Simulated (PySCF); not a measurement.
## Spinor energies of Bk⁸¹⁺ (berkelium, charge +81)

Start: [Ne] 3s2 3p4; 3p1/2 filled at m_j = -1/2, +1/2; 3p3/2 filled at m_j = +1/2, +3/2. Calculated with PySCF 2.14 in an uncontracted even-tempered set (17 s from 34 bohr⁻², ratio 2.4; 15 p from 44 bohr⁻², ratio 2.4; 4 d from 150 bohr⁻², ratio 2.6; 4 f from 220 bohr⁻², ratio 2.6): generalised Hartree-Fock with the X2C-1e Hamiltonian and a Gaussian nucleus; one run each with spin-orbit coupling (SO) switched off, then screened by Boettger's factors.

```json
{"spinor shell": "1s1/2", "electrons": "2", "ε, spin-free (eV)": "-140167.7", "ε, screened SO (eV)": "-140042.7", "weight of nominal j (screened SO)": "1.000", "rms radius, screened SO (bohr)": "0.0140"}
{"spinor shell": "2s1/2", "electrons": "2", "ε, spin-free (eV)": "-32892.0", "ε, screened SO (eV)": "-32847.9", "weight of nominal j (screened SO)": "1.000", "rms radius, screened SO (bohr)": "0.0564"}
{"spinor shell": "2p1/2", "electrons": "2", "ε, spin-free (eV)": "-28253.1", "ε, screened SO (eV)": "-32044.5", "weight of nominal j (screened SO)": "1.000", "rms radius, screened SO (bohr)": "0.0469"}
{"spinor shell": "2p3/2", "electrons": "4", "ε, spin-free (eV)": "-28253.1", "ε, screened SO (eV)": "-26946.2", "weight of nominal j (screened SO)": "1.000", "rms radius, screened SO (bohr)": "0.0568"}
{"spinor shell": "3s1/2", "electrons": "2", "ε, spin-free (eV)": "-13063.0", "ε, screened SO (eV)": "-13048.1", "weight of nominal j (screened SO)": "1.000", "rms radius, screened SO (bohr)": "0.138"}
{"spinor shell": "3p1/2", "electrons": "2", "ε, spin-free (eV)": "-11746.5", "ε, screened SO (eV)": "-12746.6", "weight of nominal j (screened SO)": "1.000", "rms radius, screened SO (bohr)": "0.129"}
{"spinor shell": "3p3/2", "electrons": "2", "ε, spin-free (eV)": "-11746.5", "ε, screened SO (eV)": "-11384.5", "weight of nominal j (screened SO)": "1.000", "rms radius, screened SO (bohr)": "0.146"}
```

```
   quantity     spin-free   screened SO
E (hartree)  -23264.72820  -23408.13810
        M_J             2             2
       ⟨J²⟩         6.000         6.000
       ⟨L²⟩         2.000         3.437
       ⟨S²⟩         2.000         1.477
```

Each row is a mean over spinors that exchange with the open shell spreads, by up to 53.383 eV (3s1/2).

Breit and QED terms are absent; they matter most for the inner s and p1/2 levels.

Densities and radii are taken from the X2C orbitals without a picture-change correction, which distorts them close to the nucleus.

Without spin-orbit coupling the j labels of p, d and f shells carry no meaning; the spin-free column gives the mean over the occupied spinors of each nl shell.

Time and hardware: of two timed runs behind this, the shorter took 6.3 s of wall time and the longer 11 s, on one thread of AMD EPYC 7R43. The hosts were shared with other jobs. Work shared with other runs, such as the integrals, isn't counted.
